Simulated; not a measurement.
Gas-phase electronic energies from the program, PBE0-D4/def2-TZVP geometries. CBS: MP2 limit from def2 TZ/QZ plus the TZ coupled-cluster correction, frozen cores. DFT in def2-TZVPP. B3LYP here is the variant with VWN-RPA as its local correlation; programs differ in this. Scalar relativity is left out up to krypton. One conformer a species, not always the lowest.

Consider the redistribution: `FC[SiH2][ZnH]` + `C[SiH](F)CF` → `FC[SiH2]CF` + `C[SiH](F)[ZnH]`.

| level | ΔE (kJ/mol) | difference from CCSD(T)/CBS |
| --- | --- | --- |
| PBE-D4 | 20.3 | -3.2 |
| r2SCAN-D4 | 23.2 | -0.3 |
| PBE0-D4 | 22.6 | -0.9 |
| B3LYP-D4 | 20.9 | -2.6 |
| ωB97X-V | 22.1 | -1.4 |
| ωB97M-V | 22.7 | -0.8 |
| B2PLYP | 22.2 | -1.3 |
| PBE | 20.1 | -3.4 |
| r2SCAN | 23.1 | -0.4 |
| PBE0 | 22.4 | -1.1 |
| B3LYP | 20.5 | -3.0 |
| HF/def2-TZVPP | 23.8 | 0.3 |
| MP2/def2-TZVPP | 24.6 | 1.1 |
| SCS-MP2/def2-TZVPP | 23.5 | 0.0 |
| CCSD/def2-TZVPP | 24.7 | 1.2 |
| CCSD(T)/def2-TZVPP | 24.7 | 1.2 |
| HF/def2-QZVPP | 23.5 | 0.0 |
| MP2/def2-QZVPP | 23.9 | 0.4 |
| SCS-MP2/def2-QZVPP | 22.8 | -0.7 |
| HF/CBS(def2) | 23.4 | -0.1 |
| MP2/CBS(def2) | 23.5 | 0.0 |
| CCSD/CBS(def2) | 23.5 | 0.0 |
| CCSD(T)/CBS | 23.5 | 0 |

Largest T1 diagnostic among the species: 0.014.

CCSD(T)/CBS has its own doubt, a few kJ/mol, so smaller differences from it don't rank the levels.

Wall-clock times of runs on species here (9 to 11 atoms): PBE-D4/def2-TZVPP single point (4 runs), 1.9 to 2 s each; r2SCAN-D4/def2-TZVPP single point (4 runs), 3.4 to 4.1 s each; MP2/def2-QZVPP single point (2 runs), 17 to 20 s each; CCSD(T)/def2-TZVPP single point (2 runs), 2.2 to 2.4 min each. They ran on 4 threads of Arm Neoverse V2. The hosts were shared, so the times are rough. The program was a development build.
